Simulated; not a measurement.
```yaml
crystal:
  periodic: [false, false, false]
  atoms:
    - {symbol: Ga, position_ang: [-1.003468, -2.134542, -0.938638]}
    - {symbol: Ga, position_ang: [-0.114313, 1.082228, 0.561775]}
    - {symbol: Se, position_ang: [1.978637, 0.080703, -0.021326]}
    - {symbol: Se, position_ang: [1.370713, -1.858119, -1.317902]}
    - {symbol: Se, position_ang: [-0.178721, 3.090434, 1.602803]}
    - {symbol: Se, position_ang: [-2.052858, -0.260704, 0.113297]}
basis:
  gaussian: {orbitals: def2-TZVPD, initial_orbitals: start.molden}
total_charge: -1
magnetization: {spin_polarized: true, initial_magnetization: 1}
hamiltonian: {xc: pbe0, dispersion: d4}
scf: {omitted_lower_state_checks: [starts]}
output: {orbitals: {seedname: orbitals}}
```

The file start.molden holds the orbitals of an earlier run on this structure, at another level or in another basis.

```sh
$ dft run in.yaml --threads 4 --pin off --events-out ev --progress --plain --max-ram 4787MiB
```

Task: Does this run fit into the memory that it is given?

Result: No. It has 336 basis functions, and the program plans for 6 GiB where 5 GiB are given.

Cost: the PBE0-D4/def2-TZVPD single point behind this (6 atoms in its input) lasted 2 s of wall time on 4 threads of Intel Xeon 6975P-C. The host was shared, so the time is rough. The program was a development build.
